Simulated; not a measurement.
Consider the substitution at a C–Te bond: `CC(C)(C)[Te][Si](Cl)(Cl)Cl` + NH₃ → tert-butylamine + `Cl[Si](Cl)(Cl)[TeH]`.

Isolated molecules relaxed with PBE0-D4/def2-TZVP; ΔE leaves out vibrations. CCSD(T)/CBS adds triple-zeta CCSD(T) − MP2 to the extrapolated MP2 energy (def2 sets, frozen cores). This one scheme is used for every species. DFT in def2-TZVPP. HSE06 is defined as in plane-wave codes. def2 core potentials past Kr. For Te outer-core shells are correlated without core-valence functions, which leaves a few kJ/mol of doubt a bond. One conformer a species, not always the lowest.

```tsv
level	ΔE (kJ/mol)	difference from CCSD(T)/CBS
LDA (SPW92)	24.9	-17.3
PBE-D4	38.3	-3.9
BLYP-D4	42.1	-0.1
B97M-V	27.2	-15.0
HSE06-D4	33.5	-8.7
BHLYP-D4	31.9	-10.3
ωB97M-V	28.9	-13.3
revPBE	20.0	-22.2
r2SCAN	26.9	-15.3
r2SCANh	25.2	-17.0
CAM-B3LYP	8.8	-33.4
CCSD/def2-SVP	10.1	-32.1
MP2/def2-TZVPP	52.2	10.0
SCS-MP2/def2-TZVPP	41.0	-1.2
CCSD/def2-TZVPP	28.1	-14.1
HF/CBS(def2)	-3.5	-45.7
CCSD(T)/CBS	42.2	0
```

Largest T1 diagnostic among the species: 0.010.

From PBE to PBE0 (25 % exact exchange), in def2-TZVPP and without D4, ΔE moves by −4.3 kJ/mol. In def2-TZVPP, CCSD(T) changes the Hartree–Fock value by +39.5 kJ/mol (the triples alone add +8.3 kJ/mol) and MP2 changes it by +55.3 kJ/mol.

CCSD(T)/CBS has its own doubt, a few kJ/mol and more with outer-core shells, so smaller differences from it don't rank the levels.

Wall-clock times of runs on species here (4 to 18 atoms): BLYP-D4/def2-TZVPP single point (4 runs), 0.46 to 3.2 s each on 2 to 6 threads, plus one NVIDIA H100 GPU for one of the runs; PBE0-D4/def2-TZVP vibrational analysis (3 runs), 7.5 s to 5.1 min each on 2 to 4 threads. The processor was AMD EPYC 7R13 (where recorded). Some hosts and some GPUs were shared with other jobs. The program was a development build.
